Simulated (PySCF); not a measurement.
**Induced dipoles and field energies**

Compound: C6H8O2.
Geometry (GFN2-xTB, Å), atoms numbered from 1 in this order:
```
atom  x, y, z in Å
C1     2.410    0.824   -0.063
C2     1.685   -0.207    0.326
C3     0.363   -0.095    1.019
C4    -0.731   -0.760    0.195
C5    -1.179   -0.019   -1.075
C6    -2.493    0.096   -0.325
O7    -3.563    0.566   -0.533
O8    -2.048   -0.572    0.768
H9     3.359    0.699   -0.555
H10    2.090    1.839    0.105
H11    2.028   -1.218    0.147
H12    0.408   -0.591    1.992
H13    0.103    0.953    1.183
H14   -0.535   -1.827    0.062
H15   -1.227   -0.605   -1.989
H16   -0.676    0.925   -1.269
```

Level: CAM-B3LYP/def2-SVPD (PySCF); nuclei fixed, core orbitals frozen in the response. Permanent dipole (4.479, -1.007, -0.704) D (1 au = 2.5417 D). Static polarisability (au):

```
x   91.75  1.82 -0.07
y    1.82 67.72 -4.89
z   -0.07 -4.89 64.93
```

Only the terms in μ and α are kept: μ(F) = μ + αF and ΔE = −μ·F − ½ F·αF.

Q: A field of 0.001 au (0.051 V/Å) is applied along each axis in both senses. Find the induced dipole, the size of the total dipole and the two energy terms.

A: 
| field along | induced x (D) | induced y (D) | induced z (D) | total size (D) | −μ·F (kJ/mol) | −½F·αF (kJ/mol) |
| --- | --- | --- | --- | --- | --- | --- |
| +x | 0.233 | 0.005 | 0.000 | 4.869 | -4.627 | -0.120 |
| −x | -0.233 | -0.005 | 0.000 | 4.421 | +4.627 | -0.120 |
| +y | 0.005 | 0.172 | -0.012 | 4.617 | +1.040 | -0.089 |
| −y | -0.005 | -0.172 | 0.012 | 4.679 | -1.040 | -0.089 |
| +z | 0.000 | -0.012 | 0.165 | 4.625 | +0.727 | -0.085 |
| −z | 0.000 | 0.012 | -0.165 | 4.670 | -0.727 | -0.085 |

Q: For the field (-0.0008, -0.0008, 0.0008) au, what is the induced dipole, and what angle does it make with the field?

A: αF = (-0.190, -0.151, 0.142) D, at 7.4° to the field. The polarisability along this direction, F·αF/F², is 79.32 au, against a mean of 74.80 au.

Q: At what field along the permanent dipole would the induced dipole along it equal the permanent one, in this linear picture?

A: The polarisability along the dipole is 88.94 au, so F = 1.8273 au / 88.94 au = 0.0205 au = 1.06 V/Å; higher-order terms are ignored.

Q: What field makes μF equal to kT at 400 K?

A: kT = 1.2667 × 10⁻³ Eh, so F = 0.000693 au = 3.56 MV/cm.

Q: A unit point charge sits 6 Å away. Estimate the induction energy −αe²/2R⁴ with the mean polarisability, treating the molecule as a point.

A: R = 11.34 bohr, so the energy is −74.8/(2 × 11.34⁴) Eh = -5.94 kJ/mol. The charge–dipole term at its most favourable orientation, −μe/R², is -37.3 kJ/mol.

Isolated species at its GFN2-xTB geometry (one conformer only).

The TDDFT CAM-B3LYP/def2-SVPD run behind this (16 atoms in its input) needed 61 s on one thread (processor not recorded).
